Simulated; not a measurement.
A geometry optimisation of C2HF2MgO+ with B3LYP-D3(BJ)/6-311G**

The starting geometry of this gas-phase singlet was optimised with GFN2-xTB.

```xyz
7

C    -0.7560   -2.4981    0.6310
C    -0.1570   -1.5081   -0.0996
F    -0.1836   -3.6643    0.7231
F     0.9257   -1.8744   -0.9204
Mg    0.1518   -0.0782   -2.0333
O    -0.4170   -0.3039   -0.2405
H    -1.5701   -2.3134    1.3322
```

Task: Where would you expect an optimisation with B3LYP-D3(BJ)/6-311G** to take it?

Result: 2 bonds break, giving a structure given below by its coordinates. Distances that change by over a tenth: F4–Mg5 (2.25 → 1.74 Å). Contacts that open: C2–F4 (1.41 → 4.89 Å), C2–Mg5 (2.42 → 3.15 Å).

The energy falls by 1.11 eV over 39 steps:

```csv
step,E − E(last) (eV)
1,1.106
5,0.885
9,0.785
14,0.562
18,0.328
22,0.158
26,0.082
31,0.004
35,0.000
39,0.000
```

Final geometry (Å):

```xyz
7

C    -1.3238   -2.5586    1.2676
C    -0.6086   -2.0038    0.3278
F    -1.9279   -3.7244    1.0920
F     2.0966    0.1708   -3.1158
Mg    1.1320   -0.6148   -1.9034
O     0.0560   -1.4554   -0.4998
H    -1.4304   -2.0542    2.2241
```

The end wasn't checked by frequencies. Run with an electronic-structure code, 110 s on 2 threads of Intel(R) Xeon(R) Processor @ 2.70GHz, with other jobs on the host.
